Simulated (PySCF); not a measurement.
Series GeXY, Y = amino, computed as singlets and as triplets. All species are isolated molecules in the gas phase. One relaxed conformer stands for each flexible species; it need not be the lowest. Strings in code marks are SMILES.

The LUMO from two functionals at the same geometries (PBE0-D3(BJ)/def2-TZVP), both in PySCF: PBE-D3(BJ)/def2-TZVP and PBE0-D3(BJ)/def2-TZVP. 

| species | PBE-D3(BJ)/def2-TZVP (eV) |
|---|---|
| X = cyano, multiplicity 1 (`[C](#N)[Ge][NH2]` (lower singlet)) | -3.31 |
| X = boryl, multiplicity 1 (`[NH2][Ge][BH2]` (lower singlet)) | -3.01 |
| X = mercapto, multiplicity 1 (`[NH2][Ge][SH]` (lower singlet)) | -2.20 |
| X = formyl, multiplicity 1 (`[NH2][Ge][CH]=O` (lower singlet)) | -3.32 |
| X = isocyano, multiplicity 1 (`[C-]#[N+][Ge][NH2]` (lower singlet)) | -3.06 |
| X = AlH2, multiplicity 1 (`[NH2][Ge][AlH2]` (lower singlet)) | -3.29 |

### Question
What does PBE0-D3(BJ)/def2-TZVP give for each?

### Answer

- X = cyano, multiplicity 1 (`[C](#N)[Ge][NH2]` (lower singlet)): -2.55
- X = boryl, multiplicity 1 (`[NH2][Ge][BH2]` (lower singlet)): -2.09
- X = mercapto, multiplicity 1 (`[NH2][Ge][SH]` (lower singlet)): -1.47
- X = formyl, multiplicity 1 (`[NH2][Ge][CH]=O` (lower singlet)): -2.45
- X = isocyano, multiplicity 1 (`[C-]#[N+][Ge][NH2]` (lower singlet)): -2.26
- X = AlH2, multiplicity 1 (`[NH2][Ge][AlH2]` (lower singlet)): -2.56
Over these rows, drawn at random from the members with no instability flagged (it was tested for open shells, ions and some series alone), PBE minus PBE0-D3(BJ): mean -0.80 eV, from -0.92 eV to -0.72 eV.
